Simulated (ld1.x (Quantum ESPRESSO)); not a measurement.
**PBE RRKJ dataset for Gd, fully relativistic all-electron reference.**

- Element: gadolinium
- Generator: ld1.x (Quantum ESPRESSO) 7.5
- Type: norm-conserving RRKJ (Kleinman–Bylander form)
- Functional: PBE
- Relativity: fully relativistic
- Frozen core: [Kr] 4d10 4f7
- Valence charge: 11
- Reference configuration: 5s2 5p6 5d1 6s1.5 6p0.5
- Partial waves: 5s (bound): rc 1.30 bohr; 5p (bound): rc 1.50 bohr; 5f channel at 0.1 Ry: rc 3.55 bohr; 5d (bound): rc 3.45 bohr
- Local potential: the d channel
- Core correction: Bessel-smoothed model core, default radius (core density twice the valence density)
- rho0: 0.005

Open shells are filled in proportion to 2j + 1 (rel_dist='average').

Occupied shells without a wave of their own: 6p, 6s. They enter only through the test configuration that unscreens the potential, and ld1.x also counts them in the model core charge.

All-electron outer shells of the reference configuration (PBE, scalar-relativistic, ld1.x):

```
shell  level (eV)  outermost node (bohr)  outermost maximum (bohr)
   4d     -148.38                   0.27                      0.56
   5s      -50.41                   0.65                      1.20
   5p      -27.92                   0.70                      1.35
   4f       -9.36                      –                      0.56
   6s       -4.51                   1.60                      3.37
   5d       -3.06                   0.79                      1.95
   6p       -1.64                   1.92                      4.50
```

Problem. Does the generator finish with these settings?

Solution. No. ld1.x (Quantum ESPRESSO) 7.5 stopped with "compute_phi: phi has nodes before r_c": the RRKJ expansion in Bessel functions gave a pseudo-wave with a node inside its radius. Before that it printed "This function has    1 nodes for 0 < r <    1.516".

Run time: the calculation behind this lasted 0.25 s of wall time on one thread (processor not recorded).
